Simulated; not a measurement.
The gradient vanishes at this geometry of C2H7NSi.

```xyz
11

Si    -0.3179    -0.6410    -0.4454
C      0.9950     0.1781     0.4321
N      2.3047     0.3789     0.0697
C     -2.0642    -0.0933     0.0391
H     -0.0766    -0.6640    -1.9297
H      0.8061     0.4242     1.4841
H      2.5868     0.1014    -0.8655
H      3.0362     0.2753     0.7679
H     -2.1037     0.1008     1.1208
H     -2.3705     0.8213    -0.4880
H     -2.7959    -0.8817    -0.1851
```
Charge 0, spin multiplicity 1.

Question: Minimum or saddle, according to PBE/def2-TZVP, restricted?

Answer: Minimum. Modes (cm⁻¹): 119, 136, 167, 341, 382, 457, 539, 614, 708, 761, 776, 800, 869, 1077, 1226, 1252, 1388, 1401, 1416, 1606, 2114, 2974, 3052, 3056, 3057, 3454, 3561. Another start of this set ends 28.3 kcal/mol lower at this level (C=C[SiH2]N; C1).
